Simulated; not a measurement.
Two isomers of CH7BSSi: A = `[SiH3]CBS`, B = `CB[SiH2]S`.

Gas-phase electronic energies from the program, PBE0-D4/def2-TZVP geometries. CBS: MP2 limit from def2 TZ/QZ plus the TZ coupled-cluster correction, frozen cores. Functionals use def2-TZVPP. One conformer a species, not always the lowest.

Question: Which isomer does CCSD(T)/CBS put lower? Give the gap. (An estimate is asked.)

Answer: Computed: A, by 16.2 kcal/mol.

Question: Give E(B) − E(A) in kcal/mol with PBE-D4, CCSD(T)/def2-TZVPP, CCSD(T)/def2-SVP, r2SCAN-D4, CCSD/def2-TZVPP, HF/def2-TZVPP, BLYP-D4. (Estimate.)

Answer: the program gave: PBE-D4 15.5, CCSD(T)/def2-TZVPP 17.2, CCSD(T)/def2-SVP 20.3, r2SCAN-D4 16.3, CCSD/def2-TZVPP 16.5, HF/def2-TZVPP 14.6, BLYP-D4 16.1. None reverses the order clearly.

Question: Does the order hold for the free energy at 298.15 K (harmonic terms from PBE0-D4)? (Estimate.)

Answer: the program gave: Yes: G(B) − G(A) = +15.4 kcal/mol, for one conformer each. Modes under 60 cm⁻¹, often nearly free rotors, make the harmonic entropy too high.

Largest T1 diagnostic: 0.013.

In def2-TZVPP, CCSD(T) changes the Hartree–Fock value by +2.6 kcal/mol (the triples alone add +0.7 kcal/mol) and MP2 changes it by +4.0 kcal/mol. At CCSD(T), def2-SVP lies +4.1 kcal/mol from the extrapolated value and def2-TZVPP +1.0 kcal/mol.

Wall-clock times of runs on species here (11 atoms): BLYP-D4/def2-TZVPP single point (2 runs), 2.9 to 3.4 s each; CCSD(T)/def2-SVP single point (2 runs), 3.4 to 4.4 s each; PBE0-D4/def2-TZVP relaxation (2 runs), 40 to 56 s each; CCSD(T)/def2-TZVPP single point (2 runs), 6 to 7.6 min each. They ran on 2 threads of Arm Neoverse V1 or Arm Neoverse V2. The hosts were shared, and the program was a development build.
